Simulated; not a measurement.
`O=CB(F)F` + `C=N` → `C=NB(F)F` + `C=O` at 600 K and 1 bar (ligand exchange at a B–C bond).

Computed with an electronic-structure code on PBE0-D4/def2-TZVP structures; ΔE is electronic, products minus reactants. CCSD(T)/CBS adds triple-zeta CCSD(T) − MP2 to the extrapolated MP2 energy (def2 sets, frozen cores). This one scheme is used for every species. Each species was taken in one conformer, which may not be the lowest.

```
   species  CCSD(T)/CBS energy (Eh)  H − E (kJ/mol)  S (J/(mol·K))
`O=CB(F)F`               -338.29791           115.5          365.9
     `C=N`                -94.52360           129.6          259.4
`C=NB(F)F`               -318.45710           150.8          367.8
     `C=O`               -114.39408            92.5          246.7
```

H − E and S are ideal-gas, rigid-rotor, harmonic terms from PBE0-D4/def2-TZVP, for one conformer and one mirror image of each species. 1 Eh = 2625.50 kJ/mol, R = 8.31446 J/(mol·K).

By hand: ΔE, ΔH, ΔS and ΔG.

ΔE = (-318.45710) + (-114.39408) − (-338.29791) − (-94.52360) = -0.02967 Eh = -77.9 kJ/mol. Δ(H − E) = 150.8 + 92.5 − 115.5 − 129.6 = -1.8, so ΔH = -79.7 kJ/mol. ΔS = 367.8 + 246.7 − 365.9 − 259.4 = -10.8 J/(mol·K). ΔG = -79.7 − 600 × (-10.8)/1000 = -73.2 kJ/mol.

By hand: the equilibrium constant, and the temperature at which ΔG would vanish if ΔH and ΔS stayed fixed.

log₁₀ K = −ΔG/(RT ln 10) = 6.4. ΔG = 0 at ΔH/ΔS = 7380 K, far beyond where these terms or the molecules hold.

The number of gas molecules stays the same, so ΔS is small and ΔH decides. A doubt of 5 kJ/mol in ΔE shifts log₁₀ K by 0.4 here. Other conformers and mirror images would add mixing entropy, several J/(mol·K) or more a flexible species. These are equilibria of isolated gas molecules and say nothing of rates. Largest T1 diagnostic: 0.015 (customary marks: 0.02 for closed shells, 0.045 for open ones).

Wall-clock times of runs on species here (4 to 7 atoms): PBE0-D4/def2-TZVP relaxation (4 runs), 4.1 to 28 s each; PBE0-D4/def2-TZVP vibrational analysis (4 runs), 4 to 74 s each. They ran on 2 threads of AMD EPYC 9R45 or Arm Neoverse V2 (where recorded). Some hosts were shared with other jobs. The program was a development build.
